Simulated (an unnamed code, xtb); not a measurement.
Isomers of CH6N2Se in order of energy

10 gas-phase structures of CH6N2Se, found in a search over its isomers (lower ones may exist). Each was relaxed with GFN2-xTB; where two conformers were screened, the lower at r2SCAN-D4/def2-SVP//GFN2-xTB is listed:

A. `NC[NH2+][Se-]`, a singlet
B. `CNN[SeH]`, a singlet
C. `C[Se]NN`, a singlet
D. `NC[Se]N`, a singlet
E. `CN(N)[SeH]`, a singlet
F. a singlet given by its coordinates
G. `NCN[SeH]`, a singlet
H. `NNC[SeH]`, a singlet
I. `CN[NH2+][Se-]`, a singlet
J. `CN[Se]N`, a singlet

F (Å):

```xyz
10

C     0.1471    1.3654   -0.5436
N     1.2944    2.0867   -0.3302
N    -0.9434    2.1093   -0.9178
Se   -0.4000    0.2149    1.4015
H     1.1822    2.9094    0.2466
H     2.1024    1.5426   -0.0680
H     0.2988    0.4858   -1.1623
H    -1.7819    1.5743   -1.0879
H    -1.1191    2.9274   -0.3502
H     0.5501   -0.8279    1.1848
```

Close contacts (Å): C1–N2 1.37, C1–N3 1.37, C1–Se4 2.33, C1–H7 1.09, N2–H5 1.01, N2–H6 1.01, N3–H8 1.01, N3–H9 1.01, Se4–H10 1.43.

Estimate their order in r2SCAN-D4/def2-SVP//GFN2-xTB energy at these geometries, lowest first.

Calculated order at r2SCAN-D4/def2-SVP//GFN2-xTB: F (0.000), D (0.352), G (0.496), J (0.548), A (0.668), H (1.128), B (1.275), E (1.386), C (1.492), I (1.613) eV.

Energies above the lowest of each column, in eV; the last columns are at r2SCAN-D4/def2-SVP geometries and were run for some of them only (a dash: not run or not comparable):

```csv
structure,GFN2-xTB,HF/STO-3G,r2SCAN-D4/def2-SVP//GFN2-xTB,r2SCAN-D4/def2-SVP,CCSD(T)/def2-SVP + ΔMP2/def2-TZVPP
F,0.000,1.037,0.000,0.000,0.000
D,0.368,0.098,0.352,0.462,0.187
G,0.270,0.059,0.496,0.586,0.405
J,0.244,0.000,0.548,0.662,–
A,0.598,0.762,0.668,–,–
H,1.106,0.564,1.128,–,–
B,0.633,0.717,1.275,–,–
E,0.780,0.891,1.386,–,–
C,1.062,0.368,1.492,–,–
I,1.095,1.420,1.613,–,–
```

CCSD(T)/def2-SVP + ΔMP2/def2-TZVPP puts F lowest of those it was run on; HF/STO-3G picks J. Some further structures that were screened fall inside this span and aren't listed. Flexible structures stand in one conformer each, not always the lowest. Frequencies (r2SCAN-D4/def2-SVP) were run for D, F, G alone. The ΔMP2 step shifts differences by up to 0.249 eV, which makes them less sure. ΔMP2 is the change of the MP2 energy from the smaller to the larger basis.

Over these structures GFN2-xTB departs from r2SCAN-D4/def2-SVP//GFN2-xTB by 0.220 eV on average once a common shift is removed. The r2SCAN-D4/def2-SVP//GFN2-xTB energy: about 1.7 s on a shared host (unnamed code, xtb 6.7.1).

Hardware for the timed runs behind this: 2 threads of Arm Neoverse V2. The machines were shared, and the unnamed code was a development build.
